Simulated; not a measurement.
Results of a calculation; reference values are marked as such.
Bh+, configuration [Rn] 5f14 6d4 7s2.

Level of theory: scalar-relativistic Kohn-Sham, LB94 model potential, spin-polarised, spherical densities, finite nucleus; open shells are filled with parallel spins first (spin-orbit coupling, left out, can overturn this in heavy ions); Fermi nuclear charge, rms radius 5.97 fm (estimated from 0.836 A^(1/3) + 0.57 fm) (a radial shooting solver on a logarithmic mesh with Libxc functionals).

Energy parts (eV):
part                   energy
kinetic            1443304.35
electron-nucleus  -2963149.90
Hartree             408093.02
(The LB94 potential has no energy functional, so no total or exchange-correlation energy is given.)

Orbitals (lengths in bohr, moments of r in powers of bohr):
orbital	occ.	eigenvalue (eV)	<r^4>	<1/r>
1s down	1	-170386.8	8.255e-08	167.1
1s up	1	-170386.8	8.255e-08	167.1
2s up	1	-33958.33	0.00001036	39.47
2s down	1	-33958.30	0.00001036	39.47
2p up	3	-26322.26	0.00001153	29.51
2p down	3	-26322.24	0.00001153	29.51
3s up	1	-8995.149	0.0003665	14.22
3s down	1	-8995.094	0.0003665	14.22
3p up	3	-6944.013	0.0005081	11.52
3p down	3	-6943.967	0.0005081	11.52
3d up	5	-5572.152	0.0004045	10.45
3d down	5	-5572.072	0.0004045	10.45
4s up	1	-2509.624	0.006955	6.224
4s down	1	-2509.526	0.006955	6.223
4p up	3	-1846.511	0.01071	5.187
4p down	3	-1846.439	0.01071	5.186
4d up	5	-1324.417	0.01301	4.663
4d down	5	-1324.350	0.01301	4.663
4f up	7	-820.7831	0.01224	4.321
4f down	7	-820.7232	0.01224	4.321
5s up	1	-626.5947	0.1045	2.946
5s down	1	-626.4363	0.1045	2.946
5p up	3	-407.5323	0.1867	2.437
5p down	3	-407.3460	0.1870	2.437
5d up	5	-222.4993	0.3368	2.063
5d down	5	-222.4028	0.3381	2.062
6s down	1	-115.4885	2.089	1.295
6s up	1	-114.9499	2.102	1.295
6p down	3	-60.2921	5.411	0.9975
6p up	3	-59.9303	5.618	0.9913
5f down	7	-53.2420	1.157	1.578
5f up	7	-53.1007	1.163	1.581
7s up	1	-20.7197	86.40	0.4821
7s down	1	-19.3073	89.24	0.4845
6d up	4	-19.0179	36.53	0.6395
6d down	0	-18.3621	33.31	0.6587

The highest occupied level is 6d up at -19.018 eV. Spin moment in Bohr magnetons: 4. The electron density at the nucleus is 2.574e+07 e/bohr^3 (large components only).

The run behind this needed 4.9 s of wall time on one thread (processor not recorded).
